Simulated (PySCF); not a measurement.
Harmonic spectrum computed at PBE0 in the def2-TZVP basis family (core potentials from Rb on, PySCF, no spin–orbit coupling):

| ω (cm⁻¹) | IR (km/mol, summed over degenerate members) | degeneracy |
| --- | --- | --- |
| 553 | 0.0 | 1 |
| 741 | 8.2 | 2 |
| 936 | 0.0 | 1 |
| 987 | 138 | 1 |
| 1114 | 124 | 2 |
| 1481 | 3255 | 2 |
| 1568 | 2.1 | 1 |
| 1651 | 0.0 | 1 |
| 2022 | 9.6 | 1 |

**Question.** Which molecule gave it? In each, all ligands are bound to the one heavy central atom.
A. IH₅ (singlet)
B. TeH₅ (doublet)
C. AtH₅ (singlet)
D. SeH₅ (doublet)

**Answer.** A. It has C4v symmetry with I–H 1.650 Å, I–H 1.812 Å (×4).

Time and hardware: 4 timed runs behind this (inputs of 6 atoms) took 22 to 81 s of wall time each, on 2 to 4 threads of AMD EPYC 7R43 (Zen 3) or Arm Neoverse N1 (where recorded). Some hosts were shared with other jobs.
